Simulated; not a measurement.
Values are calculated unless marked as measured or tabulated.
The nobelium ion No4+, 98 electrons, occupied as [Rn] 5f12.

Level of theory: scalar-relativistic Kohn-Sham, PBE, spin-polarised, spherical densities, finite nucleus; open shells are filled with parallel spins first (spin-orbit coupling, left out, can overturn this in heavy ions); Fermi nuclear charge, rms radius 5.9 fm (estimated from 0.836 A^(1/3) + 0.57 fm) (a radial shooting solver on a logarithmic mesh with Libxc functionals).

Energy parts (hartree):
| part | energy |
|---|---|
| total | -36538.2308 |
| kinetic | 45153.3949 |
| electron-nucleus | -94348.3187 |
| Hartree | 13226.4741 |
| exchange-correlation | -569.7811 |

Orbitals (lengths in bohr, moments of r in powers of bohr; r(max) is where P^2 peaks):
| orbital | occ. | eigenvalue (hartree) | <1/r> | <r^2> | r(max) | <r^4> |
|---|---|---|---|---|---|---|
| 1s up | 1 | -5511.969 | 149.8 | 0.0001927 | 0.006633 | 1.106e-07 |
| 1s down | 1 | -5511.969 | 149.8 | 0.0001927 | 0.006633 | 1.106e-07 |
| 2s up | 1 | -1075.408 | 35.39 | 0.002838 | 0.04084 | 0.00001432 |
| 2s down | 1 | -1075.408 | 35.39 | 0.002838 | 0.04084 | 0.00001432 |
| 2p up | 3 | -856.5122 | 27.63 | 0.002706 | 0.03612 | 0.00001473 |
| 2p down | 3 | -856.5117 | 27.63 | 0.002706 | 0.03612 | 0.00001473 |
| 3s up | 1 | -281.4474 | 12.89 | 0.01824 | 0.1166 | 0.0005038 |
| 3s down | 1 | -281.4351 | 12.89 | 0.01824 | 0.1166 | 0.0005037 |
| 3p up | 3 | -222.0635 | 10.75 | 0.02052 | 0.1221 | 0.0006588 |
| 3p down | 3 | -222.0502 | 10.75 | 0.02052 | 0.1221 | 0.0006587 |
| 3d up | 5 | -178.5638 | 9.832 | 0.01727 | 0.1004 | 0.0005178 |
| 3d down | 5 | -178.5533 | 9.832 | 0.01727 | 0.1004 | 0.0005177 |
| 4s up | 1 | -77.07805 | 5.651 | 0.08241 | 0.2584 | 0.009678 |
| 4s down | 1 | -77.07031 | 5.651 | 0.08241 | 0.2585 | 0.009678 |
| 4p up | 3 | -57.76580 | 4.814 | 0.09938 | 0.2815 | 0.01430 |
| 4p down | 3 | -57.75949 | 4.814 | 0.09937 | 0.2815 | 0.01430 |
| 4d up | 5 | -41.18627 | 4.337 | 0.1073 | 0.2839 | 0.01751 |
| 4d down | 5 | -41.17911 | 4.337 | 0.1073 | 0.2839 | 0.01750 |
| 4f up | 7 | -24.64058 | 3.997 | 0.1005 | 0.2421 | 0.01737 |
| 4f down | 7 | -24.62896 | 3.997 | 0.1005 | 0.2421 | 0.01735 |
| 5s up | 1 | -19.23277 | 2.628 | 0.3326 | 0.5237 | 0.1540 |
| 5s down | 1 | -19.19746 | 2.630 | 0.3322 | 0.5234 | 0.1537 |
| 5p up | 3 | -13.00006 | 2.219 | 0.4320 | 0.5883 | 0.2645 |
| 5p down | 3 | -12.95569 | 2.222 | 0.4315 | 0.5880 | 0.2640 |
| 5d up | 5 | -7.25816 | 1.872 | 0.5767 | 0.6537 | 0.4965 |
| 5d down | 5 | -7.20831 | 1.873 | 0.5764 | 0.6533 | 0.4965 |
| 5f up | 7 | -2.00691 | 1.353 | 1.124 | 0.7751 | 2.378 |
| 5f down | 5 | -1.95954 | 1.349 | 1.138 | 0.7749 | 2.459 |
| 6s up | 1 | -4.07848 | 1.133 | 1.544 | 1.085 | 3.385 |
| 6s down | 1 | -4.03885 | 1.130 | 1.552 | 1.086 | 3.427 |
| 6p up | 3 | -2.56978 | 0.8863 | 2.383 | 1.312 | 8.276 |
| 6p down | 3 | -2.54265 | 0.8814 | 2.405 | 1.316 | 8.437 |
| 6d up | 0 | -1.31705 | 0.6114 | 4.772 | 1.769 | 34.70 |
| 6d down | 0 | -1.30444 | 0.6063 | 4.839 | 1.780 | 35.68 |
| 7s up | 0 | -1.29488 | 0.4813 | 7.711 | 2.466 | 82.04 |
| 7s down | 0 | -1.28777 | 0.4794 | 7.772 | 2.476 | 83.34 |

The highest occupied level is 5f down at -53.322 eV. For comparison, the ionisation energy in NIST's Atomic Spectra Database is 60 eV (theoretical). In exact Kohn-Sham theory the highest level is minus the ionisation energy, but local and semilocal functionals leave it too shallow, through self-interaction and a potential that decays too fast; potentials with the right tail come closer. The density falls to 0.001 e/bohr^3 at r = 3.10 bohr. The spin density at the nucleus is -8.12 e/bohr^3 (1s 0.02, 2s -2.00, 3s -14.16, 4s 13.25, 5s -41.66, 6s 36.44). Summed over all electrons, <r^2> = 43.63 bohr^2, which gives a Langevin (diamagnetic) susceptibility term of -34.6 x 10^-6 cm^3/mol. Spin moment in Bohr magnetons: 2.

The calculation behind this took 0.38 s (wall time) on one thread (processor not recorded).
